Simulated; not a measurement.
# One arrangement of a pair

The pair of F⁻ (SMILES [F-], atom 1) and OCS (SMILES O=C=S, atoms 2–4), both closed shells, in one local arrangement (a lower one may exist), relaxed at PBE0-D4/def2-TZVPD:

```
atom    x (Å)    y (Å)    z (Å)
  F1   0.9183  -0.1645  -2.5725
  O2  -0.7486   0.1348   2.0871
  C3  -0.3513   0.0629   0.9850
  S4   0.1817  -0.0332  -0.4995
```

Basis: def2-TZVPPD, with def2-QZVPPD for the basis limit; cores frozen in the correlated methods. B3LYP uses VWN-RPA correlation. Extrapolation: Hartree–Fock as exp(−7.88 √X), correlation as X^−2.97. Interaction energies count from these two fragments, frozen as in the pair, with the counterpoise correction; negative means bound.

(1) What is the interaction energy by CCSD(T) at an estimated basis limit (MP2 extrapolated from triple and quadruple zeta, plus CCSD(T) − MP2 in triple zeta)? (To be estimated.)

(2) Which atoms make the shortest contact between the fragments?

The T1 diagnostic stays at or below 0.023.

Answers

(1) Computed: -19.21 kcal/mol. Hartree–Fock alone gives -14.16 kcal/mol at the basis limit. It counts from the two fragments frozen as in the pair.

The same quantity by other methods in triple zeta, and each one's difference from that estimate:
| method | E_int (kcal/mol) | difference |
| --- | --- | --- |
| PBE-D4 | -22.74 | -3.54 |
| revPBE-D4 | -20.56 | -1.35 |
| BLYP-D4 | -20.25 | -1.04 |
| r2SCAN-D4 | -22.91 | -3.70 |
| B97M-V | -20.55 | -1.34 |
| PBE0-D4 | -21.78 | -2.57 |
| B3LYP-D4 | -20.29 | -1.08 |
| HSE06-D4 | -21.88 | -2.67 |
| wB97X-V | -18.64 | 0.57 |
| wB97M-V | -19.60 | -0.39 |
| B2PLYP | -18.50 | 0.71 |
| HF | -13.84 | 5.37 |
| MP2 | -16.80 | 2.41 |
| CCSD | -16.05 | 3.16 |
| CCSD(T) | -16.96 | 2.25 |
Differences are method less estimate.

(2) F1 and S4, 2.20 Å apart.

Basis-set superposition shift (counterpoise-corrected less uncorrected): CCSD(T) 0.86; MP2 0.84; HF 0.06; PBE0-D4 0.09; wB97M-V 0.08 kcal/mol.

For scale, one of the runs: CCSD(T)/def2-TZVPPD, 168 basis functions, launched by `dft run in.yaml --threads 2 --pin off --events-out ev --progress --plain --max-ram 5222MiB`. Hardware: 2 CPU threads of an Arm Neoverse V1, shared host. Wall time 36 s; peak host memory 1.4 GiB.
